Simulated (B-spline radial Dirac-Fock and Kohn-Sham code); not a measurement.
Diagram lines of Ra¹⁶⁺

System: radium as Ra¹⁶⁺, configuration [Xe] 4f14 5d4.

These are calculated numbers from a B-spline atomic structure program; the model is ΔSCF Dirac-Fock with Breit, self-energy and vacuum polarisation, finite nucleus, configuration average. A line energy is the difference of two single-hole energies; the list is a selection of electric-dipole transitions between resolved j subshells. No correlation.

| line | energy (eV) | wavelength (Å) |
| --- | --- | --- |
| Kβ2' | 103039.2 | 0.12033 |
| Kβ2'' | 102859.0 | 0.12054 |
| Kβ1 | 100125.0 | 0.12383 |
| Kβ3 | 99426.0 | 0.12470 |
| Kα1 | 88466.4 | 0.14015 |
| Kα2 | 85426.4 | 0.14514 |
| Lγ4 | 19122.1 | 0.64838 |
| Lγ3 | 18366.8 | 0.67504 |
| Lγ2 | 18186.6 | 0.68173 |
| Lγ1 | 17856.8 | 0.69432 |
| Lγ5 | 17281.4 | 0.71744 |
| Lβ3 | 15452.7 | 0.80235 |
